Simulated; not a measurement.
Reaction (ligand exchange at the Si–C bond): `FC([SiH3])O[SiH3]` + `NC(O)(F)F` → `OC(F)(F)N[SiH3]` + `FCO[SiH3]`

Program: an electronic-structure code. Geometries: PBE0-D4/def2-TZVP. ΔE: electronic, gas phase. CBS: MP2 limit from def2 TZ/QZ plus the TZ coupled-cluster correction, frozen cores. Functionals use def2-TZVPP. Each species was taken in one conformer, which may not be the lowest.

**Question.** Is it downhill or uphill in electronic energy at CCSD(T)/CBS, and by how much? (Estimate.)

**Answer.** The calculation gave: Downhill: ΔE = -0.80 eV.

**Question.** What do these levels give: PBE-D4, PBE0-D4, ωB97M-V, B2PLYP, PBE0, SCS-MP2/def2-TZVPP, CCSD/def2-TZVPP, HF/def2-QZVPP, MP2/def2-QZVPP, SCS-MP2/def2-QZVPP, HF/CBS(def2), MP2/CBS(def2)? (An estimate is asked.)

**Answer.** The calculation gave: PBE-D4 -0.69, PBE0-D4 -0.75, ωB97M-V -0.79, B2PLYP -0.82, PBE0 -0.75, SCS-MP2/def2-TZVPP -0.86, CCSD/def2-TZVPP -0.82, HF/def2-QZVPP -0.92, MP2/def2-QZVPP -0.86, SCS-MP2/def2-QZVPP -0.86, HF/CBS(def2) -0.92, MP2/CBS(def2) -0.86 eV.

Largest T1 diagnostic among the species: 0.012.

From PBE to PBE0 (25 % exact exchange), in def2-TZVPP and without D4, ΔE moves by −0.06 eV. In def2-TZVPP, CCSD(T) changes the Hartree–Fock value by +0.11 eV (the triples alone add +0.02 eV) and MP2 changes it by +0.05 eV.

Wall-clock times of runs on species here (8 to 12 atoms): PBE-D4/def2-TZVPP single point (4 runs), 1.6 to 3 s each; CCSD(T)/def2-TZVPP single point (4 runs), 94 s to 4.1 min each. They ran on 2 to 4 threads of Arm Neoverse V1 or Intel Xeon Platinum 8559C. The hosts were shared with other jobs. The program was a development build.
